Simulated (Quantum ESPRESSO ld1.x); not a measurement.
Values are calculated unless marked as measured or tabulated.
Species: the protactinium ion Pa85+. Configuration: [He] 2s2 2p2 (the NIST ground configuration). Code: ld1.x of Quantum ESPRESSO 7.5. Model: scalar-relativistic Kohn-Sham, LDA (Slater exchange, VWN5 correlation), spin-polarised, spherical densities, point nucleus; open shells are filled with parallel spins first.

Normalised radial functions P(r) = r R(r), r in bohr:

```
   r/bohr * 2p up, o 3s up (the largest magnitude, 4.24, reaches the edge; | marks zero, & curves that meet)
0.0008427                             *   o
 0.001046                             *   o
 0.001288                             *    o
 0.001598                             |*   o
 0.001968                             |*    o
 0.002442                             |*     o
 0.003007                             |*     o
 0.003732                             | *     o
 0.004595                             |  *    o
 0.005702                             |   *   o
 0.007021                             |    *  o
 0.008714                             |      &
  0.01073                             |    o   *
  0.01332                             |  o        *
  0.01639                            o|               *
  0.02035                         o   |                  *
  0.02505                     o       |                      *
  0.03109                  o          |                         *
  0.03828                 o           |                          *
  0.04751                   o         |                         *
  0.05849                        o    |                       *
  0.07259                             |   o              *
  0.08938                             |           o*
   0.1109                             |      *           o
   0.1366                             |  *                o
   0.1695                             |*              o
   0.2087                             *        o
    0.259                             *   o
   0.3189                             *o
   0.3958                             &
```

2p up: eigenvalue -27270 eV, 0 radial nodes, <r> = 0.0521 bohr, 90 % of the charge inside 0.0847 bohr. 3s up (empty): eigenvalue -12874.0 eV, 2 radial nodes at r = 0.0158, 0.0666 bohr, <r> = 0.134 bohr, 90 % of the charge inside 0.196 bohr.

The run behind this took 0.62 s on one thread (processor not recorded).
